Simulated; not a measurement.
Ho65+, 2 electrons, occupied as 2p2 (not the ground configuration). Method: scalar-relativistic Kohn-Sham, RPBE, spin-unpolarised, spherical densities, finite nucleus; Fermi nuclear charge, rms radius 5.2022 fm; computed with a radial shooting solver on a logarithmic mesh with Libxc functionals.

Unscreened Slater integrals over Kohn-Sham orbitals (hartree). Empty in this configuration: 1s.

integral    value
F0(2p,2p)  12.701
F2(2p,2p)  6.0635
F0(2p,1s)  17.150
G1(2p,1s)  3.5567
F0(1s,1s)  46.134

Derived for the open shells (J is the average intra-shell exchange parameter used in DFT+U). 2p: J = F2/5 = 1.213 hartree.

Cost: the run behind this took 0.04 s of wall time on one thread (processor not recorded).
